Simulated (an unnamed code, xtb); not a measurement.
Breaking the Si1–H4 bond in F2H2Si (SMILES F[SiH2]F) (multiplicity 1 held, fragments rigid). Energies count from the point at 1.470 Å.
Geometry at that point (charge 0, multiplicity 1):
| atom | x (Å) | y (Å) | z (Å) |
|---|---|---|---|
| Si | 0.2240 | -0.1459 | 0.3605 |
| F | -0.8952 | -0.9509 | -0.4350 |
| F | 0.4091 | 1.2675 | -0.3474 |
| H | 1.4898 | -0.8862 | 0.2617 |
| H | -0.2505 | 0.0788 | 1.7333 |

| level | energy at R = 4.703 Å (eV) | cost |
|---|---|---|
| GFN2-xTB | 5.030 | - |
| R-HF/cc-pV(D+d)Z | 8.200 | - |
| U-HF/cc-pV(D+d)Z | 3.556 | - |
| R-MP2/cc-pV(D+d)Z | 5.501 | - |
| U-MP2/cc-pV(D+d)Z | 4.143 | - |
| R-SCS-MP2/cc-pV(D+d)Z | 5.069 | - |
| U-SCS-MP2/cc-pV(D+d)Z | 4.256 | - |
| R-CCSD/cc-pV(D+d)Z | 4.715 | - |
| U-CCSD/cc-pV(D+d)Z | 4.279 | - |
| R-CCSD(T)/cc-pV(D+d)Z | 3.961 | - |
| U-CCSD(T)/cc-pV(D+d)Z | 4.276 | - |
| CASSCF(2,2)/cc-pV(D+d)Z | 3.944 | - |
| SC-NEVPT2 on CASSCF(2,2)/cc-pV(D+d)Z | 4.094 | ×1 |
| FIC-NEVPT4(SD) on CASSCF(2,2)/cc-pV(D+d)Z | 4.256 | ×1 |
| FIC-MRCISD on CASSCF(2,2)/cc-pV(D+d)Z | 4.233 | - |
| FIC-MRCISD+Q on CASSCF(2,2)/cc-pV(D+d)Z | 4.283 | ×1 |

The rows run from 3.556 (U-HF/cc-pV(D+d)Z) to 8.200 eV (R-HF/cc-pV(D+d)Z). In cc-pV(D+d)Z the value moves U-HF 3.556, U-MP2 4.143, U-CCSD 4.279, U-CCSD(T) 4.276, a shift of 0.720 from U-HF to U-CCSD(T). At this stretched bond restricted coupled cluster breaks down: R-CCSD ends too high (4.715 eV) and R-CCSD(T) too low (3.961 eV), against 4.276 eV from U-CCSD(T) and 4.283 eV from FIC-MRCISD+Q, which is a failure of the method on a closed-shell reference and not the bond's true energy.

Restricted levels (R-, RO-) in cc, def2 and unpolarised 6-31G sets keep to the state of the molecule at rest. Unrestricted levels (U-) break spin symmetry where that is lower. Active spaces are followed from a long bond inwards. Curves can end on different states.

Correlated levels freeze the cores.

Doubts at one or more of the structures used: a restricted determinant that unrestricted orbitals would lower (R-HF/cc-pV(D+d)Z, R-MP2/cc-pV(D+d)Z, R-SCS-MP2/cc-pV(D+d)Z, R-CCSD/cc-pV(D+d)Z, R-CCSD(T)/cc-pV(D+d)Z); a spin-contaminated determinant (U-HF/cc-pV(D+d)Z, U-MP2/cc-pV(D+d)Z, U-SCS-MP2/cc-pV(D+d)Z, U-CCSD/cc-pV(D+d)Z, U-CCSD(T)/cc-pV(D+d)Z); other coupled-cluster roots lie near (R-CCSD/cc-pV(D+d)Z, R-CCSD(T)/cc-pV(D+d)Z).

The values were computed with the unnamed code (Gaussian orbitals); xtb for the GFN methods. Values without a source in brackets are computed. The GFN methods have no spin term and hold the electronic entropy of 300 K.

Costs are rough ratios of core time to FIC-NEVPT4(SD) on CASSCF(2,2)/cc-pV(D+d)Z (about 2.4 s over the structures, on one shared machine); a dash marks a level with no comparable run of its own.

The unnamed code is a program for electronic structure.
